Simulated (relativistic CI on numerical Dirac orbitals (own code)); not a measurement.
Inner-shell lines of Fr55+

These numbers are calculated, not measured: Dirac-Coulomb-Breit CI, separate exchange-only KLI orbitals for each configuration, model QED (radiative potential, 1s self-energy scaled to tabulated hydrogen-like ionisation energies), valence Slater integrals scaled by 0.85 (own radial code, finite nucleus).

CI space (outside the closed core [Ar]): 3d10 4s2 4p2, 3d9 4s2 4p3, 3d9 4s2 4p2 4f, 3d9 4s2 4p2 5p, 3d9 4s 4p4, 3d10 4s 4p3. Levels of other configurations are missing.

The table holds the strongest lines. The upper levels have an inner-shell vacancy. Auger decay, open to those above the ionisation limit, is not computed, and radiative decays to configurations outside the model are missing too. Absolute energies can be off by a few tenths of a per cent, and at this charge the scaling can make term splittings too narrow, so close lines can change order. LS names give the leading component, which can be well under half, for lower levels too. Brackets number the levels in order of energy.

```
  λ (Å)                       Upper                  Lower   A (s⁻¹)  gA (s⁻¹)
3.93545   3d9 4s2 4p2 4f 3D°_1 [77]  3d10 4s2 4p2 3P_0 [1]  4.72e+14  1.42e+15
 3.9339  3d9 4s2 4p2 4f 1D°_2 [199]  3d10 4s2 4p2 1D_2 [3]  4.75e+14  2.37e+15
3.93321  3d9 4s2 4p2 4f 3D°_2 [197]  3d10 4s2 4p2 3P_1 [2]  4.64e+14  2.32e+15
  3.933  3d9 4s2 4p2 4f 1F°_3 [200]  3d10 4s2 4p2 1D_2 [3]  4.64e+14  3.25e+15
3.93171  3d9 4s2 4p2 4f 3D°_3 [336]  3d10 4s2 4p2 3P_2 [6]  4.69e+14  3.28e+15
3.93096  3d9 4s2 4p2 4f 3P°_1 [202]  3d10 4s2 4p2 1D_2 [3]  4.61e+14  1.38e+15
3.92997  3d9 4s2 4p2 4f 3P°_2 [337]  3d10 4s2 4p2 3P_2 [6]  4.69e+14  2.34e+15
3.92965  3d9 4s2 4p2 4f 3P°_1 [338]  3d10 4s2 4p2 3P_2 [6]  4.63e+14  1.39e+15
 3.7827  3d9 4s2 4p2 4f 3D°_1 [111]  3d10 4s2 4p2 3P_0 [1]  7.63e+14  2.29e+15
3.78136  3d9 4s2 4p2 4f 3D°_1 [260]  3d10 4s2 4p2 3P_1 [2]  7.42e+14  2.22e+15
3.77948  3d9 4s2 4p2 4f 3D°_2 [264]  3d10 4s2 4p2 3P_1 [2]  4.52e+14  2.26e+15
 3.7794  3d9 4s2 4p2 4f 1F°_3 [270]  3d10 4s2 4p2 1D_2 [3]  4.51e+14  3.15e+15
3.77842  3d9 4s2 4p2 4f 1D°_2 [272]  3d10 4s2 4p2 1D_2 [3]  5.59e+14  2.79e+15
3.77817  3d9 4s2 4p2 4f 1F°_3 [273]  3d10 4s2 4p2 1D_2 [3]  2.08e+14  1.46e+15
3.77713  3d9 4s2 4p2 4f 3P°_1 [379]  3d10 4s2 4p2 3P_2 [6]  7.11e+14  2.13e+15
3.77651  3d9 4s2 4p2 4f 1P°_1 [274]  3d10 4s2 4p2 1D_2 [3]  7.40e+14  2.22e+15
3.77587  3d9 4s2 4p2 4f 1F°_3 [380]  3d10 4s2 4p2 3P_2 [6]  3.60e+14  2.52e+15
3.77519  3d9 4s2 4p2 4f 1P°_1 [387]  3d10 4s2 4p2 1S_0 [7]  7.01e+14  2.10e+15
3.77473  3d9 4s2 4p2 4f 3G°_3 [383]  3d10 4s2 4p2 3P_2 [6]  3.01e+14  2.11e+15
3.77453  3d9 4s2 4p2 4f 3D°_2 [384]  3d10 4s2 4p2 3P_2 [6]  3.92e+14  1.96e+15
```

Run time: the run behind this took 4.1 s (wall time) on one thread (processor not recorded).
